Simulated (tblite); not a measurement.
Here is a computed GFN2-xTB geometry (Å):
```
atom  x, y, z in Å
N1    -1.8098   -1.5744    1.9663
C2    -2.0548   -0.6199    1.1769
C3    -1.0167   -0.0452    0.3319
C4    -1.3113    1.0407   -0.5018
C5    -0.3167    1.5789   -1.3032
C6     0.9580    1.0561   -1.2857
C7     1.2854   -0.0346   -0.4541
Si8    2.9757   -0.7483   -0.4247
C9     0.2677   -0.5687    0.3461
H10   -2.6044   -1.9025    2.5102
H11   -3.0451   -0.1516    1.0629
H12   -2.3089    1.4553   -0.5167
H13   -0.5431    2.4169   -1.9476
H14    1.7228    1.4887   -1.9157
H15    3.3009   -1.8284    0.4814
H16    4.0328   -0.1433   -1.2109
H17    0.4605   -1.4075    0.9979
```

Doublet state.

Which heavy atoms are bonded, and with what formal order?

N1–C2 1.26 Å (double); C2–C3 1.46 Å (single); C3–C4 1.40 Å (aromatic); C4–C5 1.39 Å (aromatic); C5–C6 1.38 Å (aromatic); C6–C7 1.41 Å (aromatic); C7–Si8 1.84 Å (single); C7–C9 1.40 Å (aromatic); C3–C9 1.39 Å (aromatic). Bonds to hydrogen (Å): N1–H10 1.02; C2–H11 1.10; C4–H12 1.08; C5–H13 1.08; C6–H14 1.08; Si8–H15 1.45; Si8–H16 1.45; C9–H17 1.08. The orders are those of one drawing; other resonance forms can be drawn.

Which species is it?

`[H]/N=C/c1cccc([SiH2])c1`, C7H8NSi.

Which rings does it hold (smallest set)?

C3–C4–C5–C6–C7–C9 (6 members, 0.00 Å rms from planarity).

Describe the place of each heavy atom.

N1: nitrogen bonded to C and H; C2: carbon bonded to C, N and H; C3: carbon bonded to 3 C; C4: carbon bonded to 2 C and H; C5: carbon bonded to 2 C and H; C6: carbon bonded to 2 C and H; C7: carbon bonded to 2 C and Si; Si8: silicon bonded to C and 2 H; C9: carbon bonded to 2 C and H.

What is the arrangement about C9?

It has 3 neighbours (C7, C3, H17) and is planar (angles 121.5°, 120.8° and 117.7°, sum 360.0°, 0.00 Å off the plane of its three neighbours).

What is the arrangement about N1?

It has 2 neighbours (C2, H10) and is bent (angle 115.2°).

Cost: the GFN2-xTB geometry optimisation behind this (17 atoms in its input) took 1.3 s on one thread of AMD EPYC, with a peak memory of 0.18 GiB. The host was shared with other jobs, which can slow a run.
